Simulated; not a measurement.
Input (CCSD(T)/def2-QZVPP):
A basis named .json is the Basis Set Exchange file of that set.

Input:
```yaml
crystal:
  periodic: [false, false, false]
  atoms:
    - {symbol: Ni, position_ang: [-0.00000000, -0.00000000, -0.77874125]}
    - {symbol: O, position_ang: [0.00000000, 0.00000000, 2.04940544]}
    - {symbol: C, position_ang: [0.00000000, 0.00000000, 0.90158524]}
basis:
  gaussian:
    orbitals: def2-QZVPP.json
magnetization: {spin_polarized: false}
correlation: {method: ccsd_t, electrons: outside_noble_gas}
```

Output:

```
Functional definition: HF
integrals: 0.99 GiB planned
1425 factors; integrals over basis functions are off by at most 1.3e-3 eV
mean field: 0.86 GiB planned
mean field evaluation 1: about -44055.2335 eV, gradient 1.1e2 eV
mean field evaluation 2: about -44055.3333 eV, gradient 1.1e2 eV
mean field evaluation 4: about -44065.8247 eV, gradient 4.3e1 eV
mean field evaluation 8: about -44068.9537 eV, gradient 1.5e0 eV
mean field evaluation 16: about -44068.9874 eV, gradient 4.5e-5 eV
mean field evaluation 32: about -44062.8184 eV, gradient 4.2e1 eV
mean field evaluation 64: about -44068.9045 eV, gradient 7.6e0 eV
mean field evaluation 96: about -44064.9582 eV, gradient 5.1e0 eV
mean field evaluation 128: about -44064.5414 eV, gradient 3.6e-4 eV
mean field evaluation 160: about -44064.4672 eV, gradient 6.4e-2 eV
mean field evaluation 192: about -44064.4672 eV, gradient 1.0e-4 eV
mean field evaluation 224: about -44062.7683 eV, gradient 5.3e-4 eV
mean field evaluation 256: about -44063.4257 eV, gradient 3.2e0 eV
mean field evaluation 288: about -44063.4551 eV, gradient 2.0e-1 eV
mean field -44068.98737981 eV, -1619.5054151754 hartree, gradient 7.4e-6 eV, S^2 0.000000; 1 other end points of the search recorded, 0 dependent functions left out; unrestricted orbitals would lower it
mean field evaluation 320: about -44070.6445 eV, gradient 5.5e-1 eV
unrestricted determinant -44070.65755226 eV, -1619.5667928809 hartree, S^2 0.9601
11 core orbitals not correlated
reference -44068.98737981 eV, -1619.5054151754 hartree; 10, 10 occupied and 193, 193 virtual orbitals, 1425 factors
second order -29.08756210 eV of doubles, -0.00000000 eV of singles
coupled cluster: 1.64 GiB planned
cycle   1  -20.18002396 eV  change     8.9e0 eV  update   5.1e-1
cycle   2  -23.73452937 eV  change    -3.6e0 eV  update   7.2e-1
cycle   3  -24.41261785 eV  change   -6.8e-1 eV  update   9.6e-2
cycle   4  -24.44355345 eV  change   -3.1e-2 eV  update   5.9e-2
cycle   5  -24.36999053 eV  change    7.4e-2 eV  update   3.0e-2
cycle   6  -24.36969232 eV  change    3.0e-4 eV  update   1.2e-2
cycle   7  -24.39662356 eV  change   -2.7e-2 eV  update   9.1e-3
cycle   8  -24.38375862 eV  change    1.3e-2 eV  update   7.5e-3
cycle   9  -24.36764212 eV  change    1.6e-2 eV  update   4.0e-3
cycle  10  -24.37585033 eV  change   -8.2e-3 eV  update   3.7e-3
cycle  11  -24.38385914 eV  change   -8.0e-3 eV  update   1.6e-3
cycle  12  -24.38201366 eV  change    1.8e-3 eV  update   1.3e-3
cycle  13  -24.37966120 eV  change    2.4e-3 eV  update   3.9e-4
cycle  14  -24.38059345 eV  change   -9.3e-4 eV  update   2.8e-4
cycle  15  -24.38081726 eV  change   -2.2e-4 eV  update   1.2e-4
cycle  16  -24.38040764 eV  change    4.1e-4 eV  update   5.3e-5
cycle  17  -24.38041055 eV  change   -2.9e-6 eV  update   4.4e-5
cycle  18  -24.38047729 eV  change   -6.7e-5 eV  update   1.5e-5
cycle  19  -24.38051578 eV  change   -3.8e-5 eV  update   1.1e-5
cycle  20  -24.38050096 eV  change    1.5e-5 eV  update   4.5e-6
coupled cluster: 1.65 GiB planned
perturbative correction -1.92956557 eV, -0.0709102268 hartree
Total energy: -44095.29744634 eV, -1620.4722922869 hartree
```
